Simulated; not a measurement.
Q: Successive ionisation energies (eV) of one element, from differences of total energies of ions in their ground configurations, starting at charge 0: 11.588, 19.794, 28.529, 40.560, 50.648, 60.982, 91.379, 105.39, 156.65, 177.13, 198.08, 219.44, 241.15, 269.85, 293.07, 316.66, 340.56, 364.74, 486.42, 513.69, 541.02, 575.33. Method: scalar-relativistic Kohn-Sham, PBE, spin-polarised, spherical densities, finite nucleus; open shells are filled with parallel spins first (spin-orbit coupling, left out, can overturn this in heavy ions); Fermi nuclear charge, rms radius 5.6915 fm; computed with a radial shooting solver on a logarithmic mesh with Libxc functionals. Which element is it?

A: Radon (Z = 86). The first species listed is Rn in [Rn], the last Rn21+ in [Kr] 4d10 4f14 5s2 5p3.

Time and hardware: 23 timed runs behind this took 0.23 to 0.3 s of wall time each (median 0.26 s), on one thread (processor not recorded).
